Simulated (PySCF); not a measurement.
# [LrH4]- at several levels of theory

All levels use the PBE0 minimum (singlet; Lr–H 2.030 Å (×4); H–Lr–H 109.5° (×6)), basis [Lr Stuttgart RSC 1997 with ECP60, H def2-TZVP], scalar-relativistic core potentials, density fitting, no spin–orbit coupling, PySCF. For vertical energies the ionised species is a doublet (spins chosen at PBE0 and kept). Open shells are unrestricted.

```tsv
level	vertical detachment energy (eV)	−ε(HOMO) (eV)	gap (eV)
PBE0	3.96	2.06	4.92
HF	4.30	4.99	8.18
PBE	3.56	0.87	3.57
B3LYP	3.95	1.89	4.63
r2SCAN	3.78	1.16	4.22
TPSSh	3.85	1.54	4.33
B97-3	3.98	2.13	4.99
```

The lowest empty level of this anion is unbound, so it and the gap depend on the basis. The basis has no diffuse functions, which an anion would want. With an element this heavy the missing spin–orbit coupling can shift these numbers.

Timing: 6 timed runs behind this (inputs of 5 atoms) took 2.2 s to 1.7 min of wall time each (median 9.9 s), on 2 threads of Arm Neoverse V1. The hosts were shared, so the times are rough.
